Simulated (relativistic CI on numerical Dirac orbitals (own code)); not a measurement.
Calculated at this level of theory: Dirac-Coulomb-Breit CI, separate exchange-only KLI orbitals for each configuration, a model potential for QED, unscaled Slater integrals (own radial code, finite nucleus).

Configurations in the expansion (outside the closed core [Kr] 4d10): 4f14.5s2.5p4, 4f14.5s.5p5, 4f14.5s2.5p3.5d, 4f14.5p6, 4f14.5s2.5p3.5f, 4f14.5s.5p4.5d, 4f14.5s2.5p3.5g, 4f14.5s.5p4.5f, 4f14.5s2.5p2.5d.5f, 4f14.5s.5p4.5g, 4f14.5s2.5p3.6s, 4f13.5s2.5p5, 4f14.5p5.5d, 4f14.5s.5p3.5d2, 4f14.5s2.5p3.6p, 4f14.5p5.5f, 4f14.5s2.5p2.5f.6s, 4f14.5p5.6s, 4f14.5s.5p3.5d.6s, 4f14.5s2.5p3.6d, 4f14.5s.5p4.6s, 4f13.5s2.5p4.5d, 4f14.5s2.5p2.5d2, 4f14.5s2.5p.5d3, 4f14.5s2.5p.5d2.5f, 4f14.5s.5p2.5d3, 4f14.5s2.5p.5d2.5g, 4f14.5s.5p2.5d2.5f, 4f14.5p4.5d2, 4f14.5p3.5d3, 4f14.5p3.5d2.5f, 4f14.5p3.5d2.5g, 4f14.5s2.5p2.6s2, 4f14.5s2.5p.5d.6s2, 4f14.5s2.5p.5f.6s2, 4f14.5s.5p2.5d.6s2, 4f14.5s2.5p.5g.6s2, 4f14.5s.5p2.5f.6s2. Double excitations out of closed p, d and f shells are left out; levels of such configurations are missing from the list, as are those of other unlisted configurations, and high levels can miss mixing partners. These lack a partner that the ground configuration has and come out too high: 4f13.5s2.5p4.5d, 4f14.5s.5p4.5g, 4f14.5s2.5p3.6s, 4f14.5s2.5p3.6p, 4f14.5s2.5p3.6d.

At this charge energies of transitions that change n are usually good to better than 1 %, and those within a shell (Δn = 0) to a few per cent.

Outline of the computed level scheme of Hs XLIII. Lowest level of each configuration: 4f14.5s2.5p4 3P_2 at 0.000 eV; 4f14.5s2.5p3.5d 3D°_2 at 153.933 eV; 4f14.5s.5p5 3P°_2 at 310.250 eV; 4f14.5s2.5p2.5d2 3F_2 at 311.913 eV; 4f14.5s2.5p3.5f 3F_3 at 386.952 eV.

Some strong electric-dipole decays among the lowest 45 levels: 4f14.5s2.5p3.5d 3P°_1 → 4f14.5s2.5p4 3P_2 (7.2e+12 s⁻¹); 4f14.5s2.5p3.5d 3D°_1 → 4f14.5s2.5p4 1S_0 (6.4e+12 s⁻¹); 4f14.5s2.5p3.5d 3P°_2 → 4f14.5s2.5p4 3P_2 (6.3e+12 s⁻¹); 4f14.5s2.5p3.5d 3D°_3 → 4f14.5s2.5p4 3P_2 (5.9e+12 s⁻¹); 4f14.5s.5p5 1P°_1 → 4f14.5s2.5p4 3P_2 (2.1e+12 s⁻¹); 4f14.5s.5p5 3P°_2 → 4f14.5s2.5p4 3P_2 (1.5e+12 s⁻¹); 4f14.5s2.5p3.5f 3G_4 → 4f14.5s2.5p3.5d 3F°_3 (1.5e+12 s⁻¹); 4f14.5s2.5p3.5d 3D°_3 → 4f14.5s2.5p4 3P_2 (1.3e+12 s⁻¹).

LS names give the leading component of a level, which can be under half, so a name can repeat, a term be missing and a line seem to break the LS rules.

Cost: the calculation behind this took 22 s of wall time on one thread of Intel Xeon Platinum 8375C (Ice Lake). The host was shared, so the time is rough.
